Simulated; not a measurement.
The numbers below are computed, except where a source is named.
Rn26+, 60 electrons, occupied as [Kr] 4d10 4f14 (the NIST ground configuration).

Level of theory: Dirac Kohn-Sham, LB94 model potential, spin-unpolarised, spherical densities, finite nucleus; Fermi nuclear charge, rms radius 5.6915 fm (a radial shooting solver on a logarithmic mesh with Libxc functionals).

Energy parts (hartree):
part                   energy
kinetic            27713.0858
electron-nucleus  -57899.1222
Hartree             7262.3994
(The LB94 potential has no energy functional, so no total or exchange-correlation energy is given.)

Orbitals (lengths in bohr, moments of r in powers of bohr):
| orbital | occ. | eigenvalue (hartree) | <r^2> | <r^4> |
|---|---|---|---|---|
| 1s1/2 | 2 | -3653.064 | 0.0003146 | 2.771e-07 |
| 2s1/2 | 2 | -687.0719 | 0.004679 | 0.00003874 |
| 2p1/2 | 2 | -663.0573 | 0.003259 | 0.00002248 |
| 2p3/2 | 4 | -561.1248 | 0.004430 | 0.00003851 |
| 3s1/2 | 2 | -188.1238 | 0.03020 | 0.001380 |
| 3p1/2 | 2 | -177.0271 | 0.02726 | 0.001181 |
| 3p3/2 | 4 | -153.9270 | 0.03343 | 0.001747 |
| 3d3/2 | 4 | -135.6535 | 0.02528 | 0.001124 |
| 3d5/2 | 6 | -130.7956 | 0.02694 | 0.001261 |
| 4s1/2 | 2 | -63.77237 | 0.1417 | 0.02873 |
| 4p1/2 | 2 | -58.84616 | 0.1420 | 0.02952 |
| 4p3/2 | 4 | -52.96987 | 0.1702 | 0.04200 |
| 4d3/2 | 4 | -44.89801 | 0.1709 | 0.04466 |
| 4d5/2 | 6 | -43.78189 | 0.1798 | 0.04921 |
| 4f5/2 | 6 | -33.22617 | 0.1735 | 0.05210 |
| 4f7/2 | 8 | -32.94169 | 0.1776 | 0.05440 |

The highest occupied level is 4f7/2 at -896.39 eV. The density falls to 0.001 e/bohr^3 at r = 1.27 bohr. For comparison, the ionisation energy in NIST's Atomic Spectra Database is 850 eV (theoretical). In exact Kohn-Sham theory the highest level is minus the ionisation energy, but local and semilocal functionals leave it too shallow, through self-interaction and a potential that decays too fast; potentials with the right tail come closer. Summed over all electrons, <r^2> = 6.018 bohr^2, which gives a Langevin (diamagnetic) susceptibility term of -4.77 x 10^-6 cm^3/mol. The electron density at the nucleus is 3.755e+06 e/bohr^3.

Timing: the calculation behind this took 0.16 s on one thread (processor not recorded).
